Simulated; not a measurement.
Reaction (formal exchange of groups at the Al–Si bond): `NCO[SiH2][AlH2]` + `BCBN` → `B[CH]([AlH2])BN` + `NCO[SiH3]`

Computed with an electronic-structure code on PBE0-D4/def2-TZVP structures; ΔE is electronic, products minus reactants. CBS: MP2 limit from def2 TZ/QZ plus the TZ coupled-cluster correction, frozen cores. DFT in def2-TZVPP. B3LYP here is the variant with VWN-RPA as its local correlation; programs differ in this. One conformer a species, not always the lowest.

`NCO[SiH2][AlH2]`:

Z-matrix (Å, degrees):
```
C
O 1 1.424
N 1 1.418 2 112.8
H 1 1.098 2 109.3 3 -121.0
H 1 1.096 2 108.9 3 120.8
Si 2 1.657 1 122.4 3 169.8
H 3 1.012 1 111.2 2 -60.3
H 3 1.012 1 111.1 2 60.2
Al 6 2.472 2 113.6 1 -59.1
H 6 1.490 2 105.2 1 179.1
H 6 1.500 2 110.2 1 64.6
H 9 1.592 6 121.7 2 4.0
H 9 1.591 6 120.0 2 -175.4
```

`BCBN`:

Z-matrix (Å, degrees):
```
C
B 1 1.588
B 1 1.539 2 103.0
H 1 1.095 2 106.0 3 117.6
H 1 1.093 2 110.4 3 -121.9
N 2 1.390 1 121.1 3 95.3
H 2 1.198 1 121.2 3 -83.1
H 3 1.200 1 120.9 2 -97.3
H 3 1.199 1 120.8 2 78.6
H 6 1.005 2 122.9 1 179.8
H 6 1.007 2 123.4 1 0.6
```

`B[CH]([AlH2])BN`:

```xyz
13

B    -1.719    0.275    0.640
C    -0.611   -0.609    0.130
Al   -0.357    0.403   -1.598
B     0.801   -0.036    0.329
N     1.889   -0.560    1.011
H    -1.550    1.462    0.744
H    -2.792   -0.171    0.933
H    -0.760   -1.687    0.117
H    -1.044    1.791   -1.906
H     0.472   -0.369   -2.709
H     1.048    1.035   -0.269
H     2.792   -0.121    1.037
H     1.830   -1.413    1.542
```

`NCO[SiH3]`:

Cartesian coordinates in Å:
```
N 0.630 1.832 0.876
C 0.688 0.597 0.184
O -0.584 -0.047 0.099
Si -0.816 -1.491 -0.649
H 0.306 1.704 1.826
H 0.006 2.481 0.415
H 1.390 -0.066 0.702
H 1.065 0.777 -0.830
H -0.434 -1.417 -2.088
H -2.256 -1.810 -0.521
H 0.005 -2.562 -0.015
```

CCSD(T)/CBS gives -16.2 kcal/mol.

(1) Another level gave -10.4 kcal/mol. Which?
A. HF/def2-TZVPP
B. ωB97M-V/def2-TZVPP
C. B3LYP-D4/def2-TZVPP
D. SCS-MP2/def2-TZVPP

Largest T1 diagnostic among the species: 0.013.

Answers

(1) A. HF/def2-TZVPP -10.4, B3LYP-D4 -14.5, SCS-MP2/def2-TZVPP -16.9, ωB97M-V -17.9 kcal/mol.

In def2-TZVPP, CCSD(T) changes the Hartree–Fock value by −5.6 kcal/mol (the triples alone add −1.1 kcal/mol) and MP2 changes it by −8.3 kcal/mol. The D4 term adds −0.9 kcal/mol with B3LYP and −0.4 kcal/mol with PBE0; it sums over pairs of atoms, weighted by their polarisabilities, and B3LYP, whose exchange is more repulsive, gets the larger term.

CCSD(T)/CBS has its own doubt, a few kJ/mol and more with outer-core shells, so smaller differences from it don't rank the levels.

Wall-clock times of runs on species here (11 to 13 atoms): PBE0-D4/def2-TZVPP single point (4 runs), 2.7 to 5.5 s each; B3LYP-D4/def2-TZVPP single point (4 runs), 4.2 to 8.5 s each; B97M-V/def2-TZVPP single point (3 runs), 6.5 to 12 s each; PBE0-D4/def2-TZVP relaxation (4 runs), 29 to 85 s each; PBE0-D4/def2-TZVP vibrational analysis (3 runs), 2.4 to 2.6 min each; CCSD(T)/def2-TZVPP single point (4 runs), 93 s to 7.1 min each. They ran on 2 to 4 threads of various AMD EPYC, Arm Neoverse and Intel Xeon processors. The hosts were shared, so the times are rough. The program was a development build.
